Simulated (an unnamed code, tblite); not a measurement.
Cost and result up the ladder for BCl2(NCO) (BCNCl₂O) (6 atoms). Total charge 0; singlet. Geometry: r2SCAN-D4/def2-SVP.

```xyz
6

B    -0.925    0.086   -0.372
Cl   -2.300   -0.361    0.627
Cl   -1.198    0.673   -2.005
N     0.379   -0.024    0.130
C     1.484   -0.134    0.589
O     2.560   -0.240    1.031
```

The unnamed code on 4 threads of Arm Neoverse V2 on a shared host; xTB runs through tblite. Times are rough, summed over both states, and most runs start from the orbitals of an earlier one. PBE0-D4/def2-TZVP serves as the yardstick here, not as an exact answer. The other state is a triplet.

The xTB rows come from tblite.

xTB has no spin-polarisation term.

| level | functions | vertical triplet (eV) | difference from PBE0-D4/def2-TZVP (eV) |
| --- | --- | --- | --- |
| GFN1-xTB | 34 | 5.15 | 0.02 |
| r2SCAN-D4/def2-TZVP | 198 | 4.82 | -0.31 |
| GFN2-xTB | 34 | 4.60 | -0.53 |
| PBE-D4/def2-TZVP | 198 | 4.65 | -0.48 |
| PBE0-D4/def2-TZVP | 198 | 5.13 | 0.00 |

(1) Estimate how long each takes.

Answers

(1) PBE-D4/def2-TZVP 4.3 s; PBE0-D4/def2-TZVP 9 s; r2SCAN-D4/def2-TZVP 11 s. On shared hardware such times vary by a factor of up to 3.
